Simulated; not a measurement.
Reaction (ligand exchange at the Al–N bond): `CC[N](C)[AlH2]` + `[OH][AlH2]` → `[AlH2][O][AlH2]` + `CCNC`

Calculated with an electronic-structure code (gas phase, PBE0-D4/def2-TZVP geometries, no zero-point term in ΔE). CCSD(T)/CBS is the MP2 limit (def2-TZVPP, def2-QZVPP) plus CCSD(T) − MP2 in def2-TZVPP, frozen cores. This one scheme is used for every species. DFT in def2-TZVPP. B3LYP here is the variant with VWN-RPA as its local correlation; programs differ in this. HSE06 is defined as in plane-wave codes. Each species was taken in one conformer, which may not be the lowest.

```
             level  ΔE (kJ/mol)  difference from CCSD(T)/CBS
       LDA (SPW92)        -52.4                         17.5
            PBE-D4        -59.7                         10.2
         revPBE-D4        -57.9                         12.0
           BLYP-D4        -65.6                          4.3
         r2SCAN-D4        -69.1                          0.8
            B97M-V        -72.3                         -2.4
           PBE0-D4        -66.0                          3.9
          B3LYP-D4        -70.8                         -0.9
        r2SCANh-D4        -70.5                         -0.6
        r2SCAN0-D4        -72.3                         -2.4
          HSE06-D4        -66.0                          3.9
      CAM-B3LYP-D4        -74.7                         -4.8
           ωB97X-V        -72.4                         -2.5
           ωB97M-V        -70.2                         -0.3
            B2PLYP        -76.4                         -6.5
          PBE-QIDH        -71.9                         -2.0
               PBE        -64.9                          5.0
            revPBE        -70.5                         -0.6
              BLYP        -76.5                         -6.6
            r2SCAN        -70.5                         -0.6
              PBE0        -70.6                         -0.7
             B3LYP        -79.2                         -9.3
           r2SCAN0        -74.0                         -4.1
             HSE06        -70.2                         -0.3
             BHLYP        -85.1                        -15.2
         CAM-B3LYP        -79.4                         -9.5
RPA@PBE/def2-TZVPP        -70.1                         -0.2
       HF/def2-SVP       -101.6                        -31.7
     CCSD/def2-SVP        -79.5                         -9.6
  CCSD(T)/def2-SVP        -75.5                         -5.6
     HF/def2-TZVPP        -98.5                        -28.6
    MP2/def2-TZVPP        -69.5                          0.4
SCS-MP2/def2-TZVPP        -74.7                         -4.8
CCSD(T)/def2-TZVPP        -70.4                         -0.5
     HF/def2-QZVPP        -99.6                        -29.7
    MP2/def2-QZVPP        -69.6                          0.3
SCS-MP2/def2-QZVPP        -74.8                         -4.9
      HF/CBS(def2)        -99.7                        -29.8
     MP2/CBS(def2)        -69.0                          0.9
    CCSD/CBS(def2)        -74.5                         -4.6
       CCSD(T)/CBS        -69.9                            0
```

Largest T1 diagnostic among the species: 0.013.

Leaving LDA and LC-ωPBE aside and taking each functional with its dispersion term where it has one, the values, not all of them listed here, spread over 20.8 kJ/mol, from BHLYP-D4 to revPBE-D4. LDA lies +12.5 kJ/mol from PBE without D4. From BLYP to BHLYP (50 % exact exchange), in def2-TZVPP and without D4, ΔE moves by −8.5 kJ/mol. At CCSD(T), def2-SVP lies −5.6 kJ/mol from the extrapolated value and def2-TZVPP −0.5 kJ/mol.

CCSD(T)/CBS has its own doubt, a few kJ/mol and more with outer-core shells, so smaller differences from it don't rank the levels.

Wall times of runs on species here (5 to 15 atoms): LC-wPBE/def2-TZVPP single point (2 runs), 0.86 to 2.2 s each on 2 threads; PBE0-D4/def2-TZVPP single point (4 runs), 0.7 to 2.8 s each on 2 to 4 threads; HSE06-D4/def2-TZVPP single point, 3.1 s on 4 threads; r2SCANh-D4/def2-TZVPP single point (4 runs), 1.3 to 4.6 s each on 2 to 4 threads; PBE0-D4/def2-TZVP relaxation (4 runs), 2.9 to 28 s each on 2 to 4 threads; PBE0-D4/def2-TZVP vibrational analysis (4 runs), 22 s to 3 min each on 2 to 4 threads. The processor was Arm Neoverse V1 (where recorded). Some hosts were shared with other jobs. The program was a development build.
